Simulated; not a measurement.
Minus the highest occupied eigenvalue as an estimate of the ionisation energy, Pa80+ to Pa90+. The LB94 potential has the -1/r tail that LDA and GGA lack but no energy functional. Method: non-relativistic Kohn-Sham, LB94 model potential, spin-polarised, spherical densities, point nucleus; open shells are filled with parallel spins first (spin-orbit coupling, left out, can overturn this in heavy ions); relativity is left out, which matters for an element this heavy; computed with a radial shooting solver on a logarithmic mesh with Libxc functionals.

species,configuration,HOMO,-e(HOMO) (eV),<r> (bohr),"IE, NIST (eV)",kind
Pa80+,[Ne] 3s1,3s up,10465.4,0.158,11840,theory
Pa81+,[Ne],2p,24156,0.0577,24660,theory
Pa82+,[He] 2s2 2p5,2p down,24551,0.0574,25080,theory
Pa83+,[He] 2s2 2p4,2p down,24942,0.0572,25540,theory
Pa84+,[He] 2s2 2p3,2p up,25434,0.0569,25970,theory
Pa85+,[He] 2s2 2p2,2p up,25838,0.0566,30230,theory
Pa86+,[He] 2s2 2p1,2p up,26237,0.0564,30800,theory
Pa87+,[He] 2s2,2s,26804,0.0671,31520,theory
Pa88+,[He] 2s1,2s up,27168,0.0669,31972,theory
Pa89+,[He],1s,110913,0.0166,126305,theory
Pa90+,1s1,1s up,112452,0.0165,128507,theory

Reference values: NIST Atomic Spectra Database (exp. = measured, semi-emp. = semi-empirical, theory = theoretical value adopted there). Relativity is left out here, which matters for elements this heavy. Open shells are spherical and high-spin; term and fine-structure splittings are not resolved. For the highly charged ions the gap to NIST does not measure LB94 alone. Relativity, which these runs lack, binds the s electron of Pa90+ more strongly by about 16000 eV (Dirac minus Schroedinger energy of a one-electron ion with the same level; inner penetration adds to it), while NIST minus -e(HOMO) is 16055.0 eV. Steps in the NIST column where removal passes from j = l + 1/2 to j = l - 1/2 have no counterpart in these runs.

Run times: 11 timed runs behind this took 0.03 to 0.07 s of wall time each (median 0.06 s), on one thread (processor not recorded).
